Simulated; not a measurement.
Reactions of BClGaH₅Si, SMILES `[SiH3][B](Cl)[GaH2]`.

Program: an electronic-structure code. Geometries: PBE0-D4/def2-TZVP. ΔE: electronic, gas phase. CCSD(T)/CBS adds triple-zeta CCSD(T) − MP2 to the extrapolated MP2 energy (def2 sets, frozen cores). This one scheme is used for every species, atoms too. For atomizations the MP2-based limit and the directly extrapolated one differ by several kJ/mol either way, and by 10 to 25 for some Ge, Se and Sn compounds, so smaller differences from it don't rank the levels. Double bonds are as drawn, so ΔE can hold a change between cis and trans. Open shells (•) are unrestricted, without spin–orbit coupling. Spin–orbit coupling would lower the free atoms: a little for B, Cl, Si; clearly for Ga. For Br, Ga, Ge outer-core shells are correlated without core-valence functions, so the limit isn't a true one: a few kJ/mol of doubt a bond, and 10 to 20 or more in all where bonds break to atoms. Scalar relativity is left out up to krypton. Each species was taken in one conformer, which may not be the lowest.

Question: Order these by ΔE at CCSD(T)/CBS, lowest first. (Estimate.)
A. `[SiH3][B](Cl)[GaH2]` → B• + Cl• + Ga• + 5 H• + Si•
B. `[SiH3][B](Cl)[GaH2]` + `C/N=C(\C)O` → `OB([SiH3])Cl` + `C/N=[C](\C)[GaH2]`
C. `[SiH3][B](Cl)[GaH2]` + H₂ → `Cl[BH][GaH2]` + SiH₄
D. `[SiH3][B](Cl)[GaH2]` + `N=CO` → `O/C=N/[SiH3]` + `Cl[BH][GaH2]`
E. `[SiH3][B](Cl)[GaH2]` + `C=C(F)Br` → `F/C(Br)=C\[SiH3]` + `Cl[BH][GaH2]`
F. `[SiH3][B](Cl)[GaH2]` + `O[SiH2][GeH2][F]` → `[F][GeH2][SiH2][SiH3]` + `O[B](Cl)[GaH2]`

Answer: B (-1.47 eV), F (-0.89 eV), D (-0.61 eV), C (-0.33 eV), E (-0.20 eV), A (+25.54 eV).

Largest T1 diagnostic: 0.015, for `[SiH3][B](Cl)[GaH2]`.

Wall-clock times of runs on species here (2 to 13 atoms): PBE0-D4/def2-TZVP relaxation (14 runs), 0.15 to 70 s each on 2 to 4 threads, plus one NVIDIA H100 GPU for one of the runs; PBE0-D4/def2-TZVP vibrational analysis (10 runs), 0.15 s to 3.2 min each on 2 to 4 threads. They ran on various AMD EPYC, Arm Neoverse and Intel Xeon processors (where recorded). Some hosts and some GPUs were shared, and the program was a development build.
